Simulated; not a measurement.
Trial structure: Ge2H3O2, drawn as [O][Ge@H]1[O][GeH2]1.

```xyz
7

O     -2.0924     1.2736     0.3865
O     -0.0350    -0.0978    -1.1583
Ge     1.2401     0.1401     0.0705
Ge    -1.1227    -0.2239     0.2554
H      2.1440    -1.1156     0.1659
H      1.7159     1.6153     0.0814
H     -1.8499    -1.5917     0.1986
```
Charge 0, spin multiplicity 2.

The numbers are results of PBE0/def2-TZVP, unrestricted, not measurements.

After 27 energy evaluations the energy has fallen by 85.8 kJ/mol and it rearranges. Against the intended bonding: No longer counted as bonds: Ge3–Ge4 (2.40 → 3.16 Å). The end point (C1): minimum.

Final geometry:
Bond lengths (Å): O1–Ge4 1.631, O2–Ge3 1.806, O2–Ge4 1.746, Ge3–H5 1.548, Ge3–H6 1.548, Ge4–H7 1.529; angles (°): Ge3–O2–Ge4 125.6, O2–Ge3–H5 103.0, O2–Ge3–H6 108.1, H5–Ge3–H6 112.6, O1–Ge4–O2 123.2, O1–Ge4–H7 130.9, O2–Ge4–H7 105.9.

Another start of this set ends 167.7 kJ/mol lower at this level (bonds 2 Ge–H, 3 Ge–O, 1 H–O; C1). At the end point <S²> = 0.75. Bonds are judged by distance (1.2 times the sum of covalent radii, 1.32 for bridging hydrogen, 1.5 where pieces are held stiffly; atoms across a flat four-ring of two O, N, S or halogen bridges, and doubly bridged s-block atoms, are not joined).
